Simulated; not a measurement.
Species: Yb. Configuration: [Xe] 4f14 6s2.

Calculated with a radial shooting solver on a logarithmic mesh with Libxc functionals: non-relativistic Kohn-Sham, exchange-only B88, spin-polarised, spherical densities, point nucleus; relativity is left out, which matters for an element this heavy.

Energy parts (eV):
part                  energy
total             -364423.73
kinetic            364423.73
electron-nucleus  -868023.08
Hartree            146705.46
exchange            -7529.85

Orbitals (lengths in bohr, moments of r in powers of bohr; <r^-3> diverges for s and p1/2; r(90%) holds 90 % of the orbital's charge):
\begin{tabular}{lrrrrrr}
orbital & occ. & eigenvalue (eV) & r(90%) & <r^2> & <1/r> & <r^-3> \\ \hline
1s & 2 & -56760.55 & 0.0385 & 0.0006265 & 69.46 & - \\
2s & 2 & -9202.687 & 0.141 & 0.009863 & 16.24 & - \\
2p & 6 & -8797.084 & 0.125 & 0.007308 & 16.27 & 11900 \\
3s & 2 & -2054.367 & 0.342 & 0.06256 & 6.200 & - \\
3p & 6 & -1869.113 & 0.334 & 0.05811 & 6.147 & 2501 \\
3d & 10 & -1523.749 & 0.306 & 0.04561 & 6.062 & 436.4 \\
4s & 2 & -389.1991 & 0.757 & 0.3133 & 2.651 & - \\
4p & 6 & -313.8947 & 0.781 & 0.3280 & 2.556 & 555.7 \\
4d & 10 & -177.8776 & 0.846 & 0.3675 & 2.347 & 82.36 \\
4f & 14 & -6.4423 & 1.30 & 0.7613 & 1.786 & 13.07 \\
5s & 2 & -44.6251 & 1.92 & 1.977 & 0.9873 & - \\
5p & 6 & -25.1076 & 2.24 & 2.615 & 0.8581 & 64.82 \\
6s & 2 & -3.0119 & 6.50 & 21.59 & 0.2884 & - \\
\end{tabular}

The highest occupied level is 6s at -3.012 eV. Virial ratio -V/T = 2.00000. Summed over all electrons, <r^2> = 80.75 bohr^2, which gives a Langevin (diamagnetic) susceptibility term of -64 x 10^-6 cm^3/mol. The density falls to 0.001 e/bohr^3 at r = 5.22 bohr.

Timing: the run behind this took 0.44 s of wall time on one thread (processor not recorded).
